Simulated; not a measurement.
Reaction (silylene formation by 1,1-elimination): `C=C[SiH](O)I` → `C=CI` + `O[SiH]`

Calculated with an electronic-structure code (gas phase, PBE0-D4/def2-TZVP geometries, no zero-point term in ΔE). CCSD(T)/CBS is the MP2 limit (def2-TZVPP, def2-QZVPP) plus CCSD(T) − MP2 in def2-TZVPP, frozen cores. This one scheme is used for every species. DFT in def2-TZVPP. Elements past krypton have def2 core potentials. For I outer-core shells are correlated without core-valence functions, which leaves a few kJ/mol of doubt a bond. One conformer a species, not always the lowest.

| level | ΔE (kcal/mol) |
| --- | --- |
| BHLYP-D4 | 82.7 |
| MP2/def2-TZVPP | 81.9 |

What does CCSD(T)/CBS give? (Best estimate.)

Computed: +79.3 kcal/mol. The listed levels differ from it by 3.4, 2.6 kcal/mol.

Largest T1 diagnostic among the species: 0.016.

Leaving LDA and LC-ωPBE aside and taking each functional with its dispersion term where it has one, the values, not all of them listed here, spread over 13.7 kcal/mol, from BLYP-D4 to r2SCAN0-D4. LDA lies +8.4 kcal/mol from PBE without D4. From BLYP to BHLYP (50 % exact exchange), in def2-TZVPP and without D4, ΔE moves by +12.0 kcal/mol. The D4 term adds +4.2 kcal/mol with B3LYP and +2.4 kcal/mol with PBE0; it sums over pairs of atoms, weighted by their polarisabilities, and B3LYP, whose exchange is more repulsive, gets the larger term.

B3LYP here is the variant with VWN-RPA as its local correlation; programs differ in this.

CCSD(T)/CBS has its own doubt, a few kJ/mol and more with outer-core shells, so smaller differences from it don't rank the levels.

Wall-clock times of runs on species here (4 to 10 atoms): BLYP-D4/def2-TZVPP single point (3 runs), 0.3 to 1.9 s each; PBE0-D4/def2-TZVPP single point (3 runs), 0.3 to 3 s each; r2SCAN0-D4/def2-TZVPP single point (3 runs), 0.7 to 4.8 s each; CCSD(T)/def2-QZVPP single point, 8.5 s; MP2/def2-QZVPP single point (2 runs), 5.5 to 20 s each; PBE0-D4/def2-TZVP vibrational analysis (3 runs), 6 s to 2.5 min each. They ran on 4 threads of Arm Neoverse V1 or Arm Neoverse V2. The hosts were shared, and the program was a development build.
